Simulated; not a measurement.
OZn (SMILES [O]=[Zn]), singlet, at a GFN2-xTB geometry (such geometries of metal compounds can be far from the true shape).

Input for the program:
Input:
```yaml
crystal:
  periodic: [false, false, false]
  atoms:
    - {symbol: Zn, position_ang: [-0.00000000, -0.00000000, -0.33822725]}
    - {symbol: O, position_ang: [0.00000000, 0.00000000, 1.26835217]}
basis:
  gaussian:
    orbitals: def2-SVP
hamiltonian:
  xc: pbe0
accuracy: high
```

Q: What does this run give for the total energy, number of basis functions?

A: 
- total energy: -1853.8365 Eh
- number of basis functions: 45
